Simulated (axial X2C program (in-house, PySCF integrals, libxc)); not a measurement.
Photoelectron levels of CnS by EOM-IP-CCSD

Computed with an axial X2C code built on PySCF integrals: two-component X2C with atomic mean-field Coulomb and Gaunt terms, Gaussian nuclei, basis Cn dyall-cv3z, S dyall-av3z with contracted cores.

R = 2.547 Å (1.150 times 2.215 Å, the PBE0 minimum at charge 0 for the lowest determinant).

Vertical ionisation energies of CnS to the states of CnS⁺:

```json
{"Ω of CnS⁺": "3/2", "vertical IE (eV)": "9.607", "above lowest (cm⁻¹)": "0", "ionised spinor": "87% S pπ, 6% Cn dπ", "one-hole weight": "0.90"}
{"Ω of CnS⁺": "1/2", "vertical IE (eV)": "9.784", "above lowest (cm⁻¹)": "1431", "ionised spinor": "69% S pπ, 11% S pσ", "one-hole weight": "0.92"}
{"Ω of CnS⁺": "5/2", "vertical IE (eV)": "12.823", "above lowest (cm⁻¹)": "25939", "ionised spinor": "100% Cn dδ", "one-hole weight": "0.93"}
```

Problem. What is the splitting of the first π pair in the table, and is it regular or inverted?

Solution. E(3/2) − E(1/2) = 0 − 1431 = -1431 cm⁻¹ at EOM-IP-CCSD: inverted, Ω = 3/2 lower. Splittings at this level can be off by ten to twenty per cent.

This point took 21 s on 1 thread of Arm Neoverse V2, on a shared host.

Reference electrons by ω block (each with its −ω partner): 1/2: 35, 3/2: 19, 5/2: 8, 7/2: 2. 18 electrons of CnS correlated (inner shells frozen), 90 natural virtual spinors (a truncated set); levels can be off by some tenths of an eV. Roots sought by Ω: (1/2: 4, 3/2: 3, 5/2: 1); rows need 60 % one-particle weight and stop where some Ω has no more roots. Missing are any skipped roots, higher Ω and states of a further excitation; these come out far too high here and may in truth be low or lowest. T1 of the reference 0.026 (Lee–Taylor). Number of frozen shells: Cn 6 s, 5 p, 3 d, 2 f; S 2 s, 1 p. Large amplitudes in the reference (orbital relaxation or multireference character) lower the reliability.
